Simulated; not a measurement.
The polonium ion Po4+, configuration [Kr] 4d10 4f14 5s2 5p5 5d10 6s2 7s1 (not the ground configuration). Calculated with a radial shooting solver on a logarithmic mesh with Libxc functionals: Dirac Kohn-Sham, BLYP, spin-unpolarised, spherical densities, finite nucleus; open shells are shared between the two j in proportion to 2j + 1; Fermi nuclear charge, rms radius 5.5628 fm.

Normalised radial functions P(r) = r R(r) (large component), r in bohr:

```
   r/bohr * 5d5/2 (the largest magnitude, 1.05, reaches the edge; | marks zero)
0.0009564                             *
 0.001307                             *
 0.001785                             *
 0.002439                             *
 0.003332                             *
 0.004551                             *
 0.006218                             *
 0.008495                             *
   0.0116                             *
  0.01585                             *
  0.02166                             |*
  0.02959                             | *
  0.04042                             |   *
  0.05523                             |     *
  0.07545                             |        *
   0.1031                             |         *
   0.1408                             |     *
   0.1924                           * |
   0.2628                 *           |
    0.359                *            |
   0.4905                           * |
   0.6701                             |               *
   0.9155                             |                          *
    1.251                             |                       *
    1.709                             |             *
    2.334                             |    *
    3.189                             |*
    4.357                             *
    5.952                             *
    8.131                             *
    11.11                             *
```

5d5/2: eigenvalue -82.015 eV, 2 radial nodes at r = 0.179, 0.505 bohr, <r> = 1.14 bohr, 90 % of the charge inside 1.68 bohr.

Timing: the run behind this took 0.22 s on one thread of Arm Neoverse N1. The host was shared, so the time is rough.
